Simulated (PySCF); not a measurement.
In(Cl)2(OH)(NH3) (Cl2H4InNO), SMILES N.[OH][In]([Cl])[Cl] (of its parts, which are bonded in the computed structure), neutral, multiplicity 1. Atoms are numbered in the order given.

```xyz
9

In    -0.1845    -0.1235     0.0000
Cl     0.0785     1.0899     2.0231
Cl     0.0785     1.0899    -2.0231
O     -1.2185    -1.8536     0.0000
H     -2.1778    -1.7364     0.0000
N      1.7470    -1.3789     0.0000
H      1.4308    -2.3525     0.0000
H      2.3196    -1.2172    -0.8310
H      2.3196    -1.2172     0.8310
```
Charge 0, spin multiplicity 1.

Geometry: B3LYP-D3(BJ)/def2-SVP. The structure was generated by enumeration; whether it is a known compound was not checked. The def2 effective core potentials stand for the cores of In; spin–orbit coupling is left out. The values are those of a single conformer.

All values below come from IEF-PCM-M06-2X/def2-SVP (PySCF).

The values are the electrostatic part of the solvation free energy, E(continuum) − E(gas) at the gas-phase geometry, in a cavity of scaled van der Waals radii (PySCF's table); cavitation and dispersion terms are not included. A continuum can't describe solvent molecules that bind to the metal. In vacuum the orbital gap is 9.17 eV. The dipole moment in vacuum is 4.79 D.

Computed values in water (ε = 78.36), N,N-dimethylformamide (ε = 37.22), methanol (ε = 32.61):
| solvent | ε | ΔG(elec) (kcal/mol) | dipole (D) | gap (eV) |
|---|---|---|---|---|
| water | 78.36 | -18.2 | 5.62 | 9.42 |
| N,N-dimethylformamide | 37.22 | -17.8 | 5.61 | 9.41 |
| methanol | 32.61 | -17.7 | 5.60 | 9.41 |
